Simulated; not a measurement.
The nuclear charge of neutral darmstadtium is varied continuously with 110 electrons held in [Rn] 5f14 6d9 7s1 (a fixed model configuration). All-electron calculation, scalar-relativistic Kohn-Sham, BLYP, spin-polarised, spherical densities, finite nucleus; open shells are filled with parallel spins first (spin-orbit coupling, left out, can overturn this in heavy ions); Fermi nuclear charge, rms radius 6.05 fm (estimated from 0.836 A^(1/3) + 0.57 fm). Program: a radial shooting solver on a logarithmic mesh with Libxc functionals. By the Hellmann-Feynman theorem dE/dZ = E(electron-nucleus)/Z, the electronic potential at the nucleus (averaged over a nucleus of fixed radius). The scalar-relativistic energy here is not variational (the density holds large components alone), so the two differ by a part that grows with Z.

| Z | E (hartree) | E(electron-nucleus)/Z (hartree) | HOMO | e(HOMO) (eV) | <r> HOMO (bohr) |
|---|---|---|---|---|---|
| 109.75 | -44402.5486 | -1070.02 | 6d | -2.916 | 2.019 |
| 110 | -44675.9153 | -1074.97 | 6d | -5.136 | 1.956 |
| 110.25 | -44950.5763 | -1079.95 | 6d | -7.523 | 1.901 |
| 110.5 | -45226.5381 | -1084.95 | 6d | -10.058 | 1.853 |
| 110.75 | -45503.8070 | -1089.97 | 6d | -12.729 | 1.810 |
| 111 | -45782.3898 | -1095.02 | 6d | -15.526 | 1.771 |

The central difference of E at Z = 110 is -1096.055 hartree, to compare with the third column; the second derivative is -20.7 hartree.

Run times: 6 timed runs behind this needed 0.47 to 0.5 s of wall time each (median 0.47 s), on one thread (processor not recorded).
